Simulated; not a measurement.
Computed with an electronic-structure code on PBE0-D4/def2-TZVP structures; ΔE is electronic, products minus reactants. CCSD(T)/CBS adds triple-zeta CCSD(T) − MP2 to the extrapolated MP2 energy (def2 sets, frozen cores). Elements past krypton have def2 core potentials. For Hf outer-core shells are correlated without core-valence functions, which leaves a few kJ/mol of doubt a bond. One conformer a species, not always the lowest.

Reaction (redistribution): `C[SiH](N)O[SiH3]` + `[SH][Hf]([Cl])([Cl])[Cl]` → `C[SiH](S)O[SiH3]` + `[NH2][Hf]([Cl])([Cl])[Cl]`

```json
{"species": "`C[SiH](N)O[SiH3]`", "HF/def2-QZVPP energy (Eh)": "-750.56081"}
{"species": "`[SH][Hf]([Cl])([Cl])[Cl]`", "HF/def2-QZVPP energy (Eh)": "-1824.51092"}
{"species": "`C[SiH](S)O[SiH3]`", "HF/def2-QZVPP energy (Eh)": "-1093.05264"}
{"species": "`[NH2][Hf]([Cl])([Cl])[Cl]`", "HF/def2-QZVPP energy (Eh)": "-1482.01221"}
```

**Question.** Work out ΔE.

**Answer.** ΔE = (-1093.05264) + (-1482.01221) − (-750.56081) − (-1824.51092) = 0.00688 Eh = +4.3 kcal/mol. CCSD(T)/CBS gives +3.5 kcal/mol.

Largest T1 diagnostic among the species: 0.014.

Wall-clock times of runs on species here: PBE0-D4/def2-TZVP vibrational analysis (2 runs), 2 to 2.1 min each. They ran on 4 threads of Arm Neoverse V1 or Intel Xeon Platinum 8259CL. Shared hosts; development build.
